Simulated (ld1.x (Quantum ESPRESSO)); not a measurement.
LDA (PZ) ultrasoft dataset for Pu (Z = 94), scalar-relativistic all-electron reference.

plutonium, ultrasoft, made with ld1.x (Quantum ESPRESSO) 7.5 (LDA (PZ), scalar-relativistic). Core [Xe] 4f14 5d10 6s2, reference 5f6 6p6 6d0 7s1.75 7p0.25. Waves: 7s (bound): rcut 2.90, rcutus 3.90 bohr; 7s channel at 1.85 Ry: rcut 2.90, rcutus 3.90 bohr; 6p (bound): rcut 2.30, rcutus 2.95 bohr; 7p (bound): rcut 2.30, rcutus 2.95 bohr; 6d (bound, empty): rcut 2.00, rcutus 2.55 bohr; 6d channel at 0.85 Ry: rcut 2.00, rcutus 2.55 bohr; 5f (bound): rcut 1.60, rcutus 1.80 bohr; 5f channel at 0.6 Ry: rcut 1.60, rcutus 1.80 bohr. Local part: all-electron potential smoothed inside 3.50 bohr (lloc = -2). Core correction: a·sin(br)/r model core inside 1.30 bohr. Augmentation charge: built from norm-conserving waves at rcut, not smoothed further.

**Question.** Is a potential produced?

**Answer.** No. ld1.x (Quantum ESPRESSO) 7.5 stopped with "run_pseudo: Errors in PS-KS equation": the pseudo-atom solver did not find the valence states with the expected number of nodes, which is the usual sign of a ghost state. Before that it printed "Warning: n=1, l=0 expected 0 nodes, found 1".

Cost: the run behind this lasted 1.9 s of wall time on one thread (processor not recorded).
